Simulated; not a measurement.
Two isomers of C2H8Si2: A = `[SiH3][SiH]1CC1`, B = `CC1[SiH2][SiH2]1`.

Program: an electronic-structure code. Geometries: PBE0-D4/def2-TZVP. ΔE: electronic, gas phase. CCSD(T)/CBS adds triple-zeta CCSD(T) − MP2 to the extrapolated MP2 energy (def2 sets, frozen cores). Functionals use def2-TZVPP. B3LYP here is the variant with VWN-RPA as its local correlation; programs differ in this.

Which is lower in electronic energy at CCSD(T)/CBS, and by how much? (Best estimate.)

The program gave: A, by 2.5 kcal/mol.

Give E(B) − E(A) in kcal/mol with B3LYP-D4, B2PLYP, MP2/def2-TZVPP, B3LYP, HF/def2-TZVPP, PBE0-D4, ωB97M-V. (Best estimate.)

The calculation gave: B3LYP-D4 2.8, B2PLYP 3.1, MP2/def2-TZVPP 2.8, B3LYP 3.5, HF/def2-TZVPP 3.7, PBE0-D4 2.6, ωB97M-V 2.6. None reverses the order clearly.

Largest T1 diagnostic: 0.012.

In def2-TZVPP, CCSD(T) changes the Hartree–Fock value by −0.8 kcal/mol (the triples alone add −0.1 kcal/mol) and MP2 changes it by −0.9 kcal/mol.

Wall-clock times of runs on species here (12 atoms): PBE0-D4/def2-TZVPP single point (2 runs), 3.6 to 4.7 s each; CCSD(T)/def2-TZVPP single point (2 runs), 77 s to 2.5 min each. They ran on 4 threads of AMD EPYC 7R43 or Arm Neoverse N1. The hosts were shared with other jobs. The program was a development build.
